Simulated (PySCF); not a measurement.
How do the members of this family differ from one of them?

PySCF, B3LYP/def2-SVPD, density fitting, gas phase; each molecule at its own PBE0-D3(BJ)/def2-SVP geometry, one conformer. Singlet excitations by full TDDFT with frozen cores, triplets by Tamm–Dancoff TDDFT and ionisation energies by ΔSCF, from the lowest of the holes tried. 

Reference: `N[CH2][GeH]1[CH2]CC[CH2]1`, with HOMO energy -6.11 eV, LUMO energy 0.24 eV, lowest singlet excitation 5.34 eV, lowest triplet excitation 5.10 eV, mean polarisability 99.7 au and vertical ionisation energy 8.29 eV.

Changes against it:

```json
{"molecule": "C[C](=O)[GeH]1[CH2]CC[CH2]1", "Δ HOMO energy (eV)": "-0.31", "Δ LUMO energy (eV)": "-1.51", "Δ lowest singlet excitation (eV)": "-1.80", "Δ lowest triplet excitation (eV)": "-2.15", "Δ mean polarisability (au)": "+6.0", "Δ vertical ionisation energy (eV)": "+0.24"}
{"molecule": "[SiH3][S][GeH]1[CH2]CC[CH2]1", "Δ HOMO energy (eV)": "-0.70", "Δ LUMO energy (eV)": "-0.49", "Δ lowest singlet excitation (eV)": "+0.21", "Δ lowest triplet excitation (eV)": "+0.08", "Δ mean polarisability (au)": "+27.3", "Δ vertical ionisation energy (eV)": "+0.50"}
{"molecule": "C[C](=S)[GeH]1[CH2]CC[CH2]1", "Δ HOMO energy (eV)": "+0.14", "Δ LUMO energy (eV)": "-2.70", "Δ lowest singlet excitation (eV)": "-3.16", "Δ lowest triplet excitation (eV)": "-3.39", "Δ mean polarisability (au)": "+24.2", "Δ vertical ionisation energy (eV)": "-0.24"}
```

Rows whose labels were lost:

```
row  Δ HOMO energy (eV)  Δ LUMO energy (eV)  Δ lowest singlet excitation (eV)  Δ lowest triplet excitation (eV)  Δ mean polarisability (au)  Δ vertical ionisation energy (eV)
  P               -0.51               -0.59                             -0.52                             -0.84                        +2.4                              +0.47
  Q               -0.50               -0.23                             +0.28                             +0.24                       +12.3                              +0.17
```

Question: Which row belongs to which of `[SiH3][NH][GeH]1[CH2]CC[CH2]1` and `N[C](=O)[GeH]1[CH2]CC[CH2]1`?

Answer: P = `N[C](=O)[GeH]1[CH2]CC[CH2]1` and Q = `[SiH3][NH][GeH]1[CH2]CC[CH2]1`. P and Q are told apart most clearly by the lowest triplet excitation (-0.84 against +0.24 eV).

Question: Which row has the smallest HOMO–LUMO gap and which the largest, and does the HOMO or the LUMO shift more there?

Answer: Smallest, counted from the reference: `C[C](=S)[GeH]1[CH2]CC[CH2]1`, -2.84 eV (HOMO +0.14, LUMO -2.70), the larger shift being that of the LUMO. Largest: Q, +0.27 eV (HOMO -0.50, LUMO -0.23), the larger shift being that of the HOMO.

Time and hardware: 6 timed runs behind this (TDDFT B3LYP/def2-SVPD; inputs of 19 to 20 atoms) took 1.9 to 11 min of wall time each (median 7.1 min), on one thread of various AMD EPYC, Arm Neoverse and Intel Xeon processors. The hosts were shared, so the times are rough.
